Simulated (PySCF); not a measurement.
One of the candidates below gave these computed data.

All candidates are C6H4F4.

| technique | computed result |
| --- | --- |
| Couplings | largest of the computed one-bond spin–spin couplings (means over like bonds): 19F–13C -373.8, 19F–13C -335.4 (×3), 13C–1H +181.9, 13C–1H +179.1, 13C–1H +135.1 (×2) Hz [B3LYP/pcJ-1, spin–dipole term left out for some pairs] |
| Polarisability | 69.0 au [wB97X-D/def2-SVPD] |
| Dipole | 3.77 D [wB97X-D/def2-SVPD] |
| 13C NMR | chemical shifts (computed TMS as zero) by class: 179.0 (1 C), 137.4 (1 C), 130.8 (1 C), 128.4 (1 C), 119.4 (1 C), 42.4 (1 C) ppm [GIAO PBE0/pcSseg-1] |
| Rotational structure | rotational constants A, B, C: 2.143, 1.114, 0.844 GHz [GFN2-xTB] |
| UV, first state | lowest singlet excitation: 5.13 eV (242 nm, f = 0.067) [TDDFT wB97X-D/def2-SVPD] |

The electronic properties come from PySCF, for the isolated species, density fitting. Levels stand in brackets. Geometry: GFN2-xTB; no solvent, vibrations or thermal averaging. NMR classes are plain means over equivalent atoms (diastereotopic ones count apart unless rotation or inversion swaps them), as if these changed places fast.

**Question.** Which candidate is it?
A. `C=C/C(=C/F)C(F)=C(F)F`
B. `FC(F)=C(F)[C@@]1(F)[C@@H]2C[C@@H]21`
C. `FC1=C(C(F)(F)F)C=CC1`
D. `CC1=C(F)C/1=C\C(F)(F)F`
E. `FC/C=C\C#CC(F)(F)F`

**Answer.** C. It is `FC1=C(C(F)(F)F)C=CC1`. Numbering: `[F:1][C:2]1=[C:3]([C:4]([F:5])([F:6])[F:7])[CH:8]=[CH:9][CH2:10]1`. Its formula, C6H4F4, gives 3 degrees of unsaturation: 1 ring and 2 π bonds in the structure found. 6 carbons fall into 6 classes; from least to most shielded: vinylic C–F carbon [C2] (179.0 ppm), alkene CH carbon [C8] (137.4 ppm), CF3 carbon [C4] (130.8 ppm), alkene CH carbon [C9] (128.4 ppm), fully substituted alkene carbon [C3] (119.4 ppm), allylic carbon [C10] (42.4 ppm). The couplings run between: -373.8 Hz, vinyl fluorine [F1] and vinylic C–F carbon [C2]; -335.4 Hz, fluorine of a CF3 group [F5] and CF3 carbon [C4] (with 2 like pairs); +181.9 Hz, alkene CH carbon [C9] and its hydrogen; +179.1 Hz, alkene CH carbon [C8] and its hydrogen; +135.1 Hz, allylic carbon [C10] and its hydrogen (with 1 like pair). The optimised geometry has point group Cs and is an asymmetric top.

The others, at the same levels:
- `C=C/C(=C/F)C(F)=C(F)F` fails: its computed lowest singlet excitation is 5.45 eV (228 nm, f = 0.175) (against 5.13 eV), static isotropic polarisability is 78.2 au (against 69.0 au) and rotational constant A is 1.581 GHz (against 2.143 GHz).
- `FC(F)=C(F)[C@@]1(F)[C@@H]2C[C@@H]21` fails: it has 5 carbon classes against 6; its computed 13C shifts are 167.5 (1 C), 133.7 (1 C), 94.7 (1 C), 19.3 (1 C), 18.8 (2 C) ppm, rotational constant A is 2.755 GHz (against 2.143 GHz) and smallest rotational constant is 0.737 GHz (against 0.844 GHz).
- `CC1=C(F)C/1=C\C(F)(F)F` fails: its computed 13C shifts are 161.6 (1 C), 135.2 (1 C), 130.4 (1 C), 116.4 (1 C), 73.2 (1 C), 9.4 (1 C) ppm, rotational constant A is 2.392 GHz (against 2.143 GHz) and smallest rotational constant is 0.622 GHz (against 0.844 GHz).
- `FC/C=C\C#CC(F)(F)F` fails: its computed 13C shifts are 163.0 (1 C), 124.7 (1 C), 109.5 (1 C), 94.0 (1 C), 89.2 (1 C), 86.2 (1 C) ppm, rotational constant A is 2.819 GHz (against 2.143 GHz) and smallest rotational constant is 0.448 GHz (against 0.844 GHz).

Each candidate is one conformer, not necessarily the lowest. The conformers computed, where there is a choice (atom-mapped SMILES and torsion angles):
- `[F:1][C:2]1=[C:3]([C:4]([F:5])([F:6])[F:7])[CH:8]=[CH:9][CH2:10]1`: C2–C3–C4–F5 0°
- `[CH2:1]=[CH:2]/[C:3](=[CH:4]/[F:5])[C:6]([F:7])=[C:8]([F:9])[F:10]`: C1–C2–C3–C4 172°, C2–C3–C6–F7 -48°
- `[F:1][C:2]([F:3])=[C:4]([F:5])[C@@:6]1([F:7])[C@@H:8]2[CH2:9][C@H:10]12`: C2–C4–C6–F7 -1°
- `[CH3:1][C:2]1=[C:3]([F:4])[C:5]/1=[CH:6]\[C:7]([F:8])([F:9])[F:10]`: C5–C6–C7–F8 -2°
- `[F:1][CH2:2]/[CH:3]=[CH:4]\[C:5]#[C:6][C:7]([F:8])([F:9])[F:10]`: F1–C2–C3–C4 167°

One-bond C–F couplings are unscaled; at this level they come out some 30 % too large in size.

Run times: 9 timed runs behind this (inputs of 14 atoms) needed 23 s to 3.7 min of wall time each (median 44 s), on one thread of various AMD EPYC and Arm Neoverse processors (where recorded). Of these: PBE0/pcSseg-1 NMR shielding (4 runs), 23 to 56 s each; TDDFT PBE0/def2-SVPD, 44 s; TDDFT wB97X-D/def2-SVPD (2 runs), 42 to 66 s each; B3LYP/pcJ-1 indirect spin-spin coupling, 3.7 min. The times give a sense of scale, and aren't a controlled comparison. Some hosts were shared, so the times are rough.
